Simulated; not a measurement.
FeC5O5⁻, that is Fe(CO)5 with one electron more. The state is a doublet with charge -1. Geometry r2SCAN-D4/def2-SVP, that of the neutral singlet; atoms count from 1.

```xyz
11

Fe    0.000    0.000    0.000
C     0.639   -0.915    1.408
O     1.046   -1.499    2.307
C    -0.639    0.915   -1.408
O    -1.048    1.499   -2.306
C    -0.194   -1.532   -0.908
O    -0.318   -2.515   -1.491
C     1.537    0.914   -0.104
O     2.524    1.500   -0.171
C    -1.343    0.618    1.012
O    -2.205    1.015    1.661
```

The highest occupied level of the charge -1 doublet lies above zero (up to 1.14 eV). By energy differences it is unbound by 0.19 eV (vertical, against the charge 0 singlet, at PBE0-D4/def2-TZVPD) and held by the finite basis.

**Question.** Estimate the Mulliken populations from the PBE0/def2-TZVPD orbitals of the program.

**Answer.** 
```json
{"atom": "Fe1", "charge (e)": "0.08", "spin (α − β)": "1.05", "d electrons": "6.77"}
{"atom": "C2", "charge (e)": "0.09", "spin (α − β)": "0.20", "d electrons": "–"}
{"atom": "O3", "charge (e)": "-0.22", "spin (α − β)": "-0.13", "d electrons": "–"}
{"atom": "C4", "charge (e)": "0.09", "spin (α − β)": "0.20", "d electrons": "–"}
{"atom": "O5", "charge (e)": "-0.22", "spin (α − β)": "-0.13", "d electrons": "–"}
{"atom": "C6", "charge (e)": "0.03", "spin (α − β)": "0.00", "d electrons": "–"}
{"atom": "O7", "charge (e)": "-0.31", "spin (α − β)": "-0.06", "d electrons": "–"}
{"atom": "C8", "charge (e)": "0.03", "spin (α − β)": "0.00", "d electrons": "–"}
{"atom": "O9", "charge (e)": "-0.31", "spin (α − β)": "-0.06", "d electrons": "–"}
{"atom": "C10", "charge (e)": "0.03", "spin (α − β)": "0.00", "d electrons": "–"}
{"atom": "O11", "charge (e)": "-0.31", "spin (α − β)": "-0.06", "d electrons": "–"}
```
Mulliken values depend strongly on the basis. With diffuse functions, as here, like atoms can get unlike values, and bond orders can come out too low or too high.

**Question.** Where does the spin sit?

**Answer.** Summed by element: Fe 1.05, C 0.39, O -0.44, of 1 unpaired in all. Largest on single atoms: Fe1 1.05, C4 0.20, C2 0.20.

**Question.** And the Mayer bond orders between heavy atoms (over 0.3)?

**Answer.** Fe1–C2 1.11 (1.80 Å); Fe1–C4 1.11 (1.80 Å); Fe1–C6 1.11 (1.79 Å); Fe1–C8 1.11 (1.79 Å); Fe1–C10 1.11 (1.79 Å); C2–O3 1.90 (1.15 Å); C4–O5 1.90 (1.15 Å); C6–O7 1.96 (1.15 Å); C8–O9 1.96 (1.15 Å); C10–O11 1.96 (1.15 Å).
